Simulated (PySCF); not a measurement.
These are B3LYP-D3(BJ)/def2-TZVP // B3LYP-D3(BJ)/def2-SVP in PySCF values and carry that method's errors. Isolated molecules, 0 K electronic values unless said otherwise. One relaxed conformer stands for a flexible species; it need not be the lowest. B3LYP has the VWN-RPA correlation part, as in Gaussian. Excitations are Tamm–Dancoff values on a coarser integration grid. The basis has no diffuse functions, so Rydberg states are missing or too high.

Reference species: [Al(H)3(CH3OH)] (neutral, multiplicity 1).

The S1–T1 gap (TDA) comes out as 0.22 eV and the S1 excitation (TDA) is 5.64 eV.

Changed species: [Al(H)3(N(CH3)3)] (adduct with N(CH3)3; the reference has adduct with CH3OH).

### Question
Give the shifts of the S1–T1 gap (TDA) and S1 excitation (TDA).

### Answer
the S1–T1 gap (TDA) increases by 0.12 eV, to 0.34 eV; the S1 excitation (TDA) increases by 0.78 eV, to 6.42 eV.
